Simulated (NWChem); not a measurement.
|  | SMILES | formula | geometry optimised at |
|---|---|---|---|
| A | [TiH2]([OH])[OH] | TiH4O2 | B3LYP/6-31G* (spherical d) |
| B | C1[Si@@H](Cl)OC1 | C2H5ClOSi | PBE-D3(BJ)/def2-SVP |
| C | [I][GaH][I] | GaHI2 | PBE0/def2-SVP |
| D | [Cl][Zr]([Cl])([Cl])[SH] | ZrHSCl3 | PBE0/def2-SVP |

Question: Rank by dipole moment, lowest first, as NWChem gives it at M06-2X/def2-SVP; def2 core potentials past Kr. Flexible species stand in one conformer each, which need not be the lowest.

Answer: D (0.85 D), C (1.19 D), B (2.53 D), A (3.71 D)
